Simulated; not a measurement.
## Reading a saddle point

A first-order saddle point of CH6O2Si, singlet, PBE0-D4/def2-TZVP, with one imaginary mode of 1362i cm⁻¹:

Si1  (-0.571, 0.887, -0.010)
C2  (0.755, -0.673, 0.719)
H3  (0.260, 0.755, 1.227)
O4  (-1.905, -0.066, -0.143)
O5  (0.236, 0.992, -1.456)
H6  (0.256, -1.326, 1.433)
H7  (0.778, -1.105, -0.288)
H8  (1.777, -0.444, 1.021)
H9  (-1.806, -0.881, -0.643)
H10  (0.220, 1.861, -1.860)
(Å)

Computed with an electronic-structure code (basis: def2-TZVPP and def2-QZVPP); correlated methods freeze the cores. Extrapolation: Hartree–Fock as exp(−7.88 √X), correlation as X^−2.97.

Which contacts change along the imaginary mode, and what lies on either side? (Judge from chemistry; the calculation decides.)

Computed: The step is CH₆O₂Si ([CH3][SiH]([OH])[OH]) → SiH₂O₂ ([OH][Si][OH]) + CH₄, with the molecules in contact on both sides. Shortening one way: C2–H3; lengthening the same way: Si1–C2, Si1–H3.
| pair | one side (Å) | saddle (Å) | other side (Å) |
| --- | --- | --- | --- |
| C2–H3 | 2.79 | 1.59 | 1.09 |
| Si1–C2 | 1.85 | 2.17 | 3.68 |
| Si1–H3 | 1.48 | 1.50 | 3.49 |

Which side is lower, and how far does the saddle lie above each? (An estimate is asked for; the value comes from the calculation.)

By the calculation: The side with Si1–C2, Si1–H3 short is lower by 30.95 kcal/mol; the saddle lies 87.02 kcal/mol above it and 56.07 kcal/mol above the other (CCSD(T) at an estimated basis limit (MP2 extrapolated from triple and quadruple zeta, plus CCSD(T) − MP2 in triple zeta); electronic energies).

No T1 diagnostic of these runs exceeds 0.014. The restricted Hartree–Fock reference is unstable towards an unrestricted one at one or more of these structures.

Losses and insertions of silylenes and their heavier kin drive the gas-phase chemistry of silicon and germanium vapour deposition.

Labels in which every atom is bracketed show which atoms are joined, not bond orders.

For scale, one of the runs: CCSD(T)/def2-TZVPP, 219 basis functions, launched by `dft run in.yaml --threads 4 --pin off --events-out ev --progress --plain --max-ram 9574MiB`. The run took 66 s on 4 CPU threads of an Arm Neoverse V1 (shared host), with 3.4 GiB of host memory at its peak.
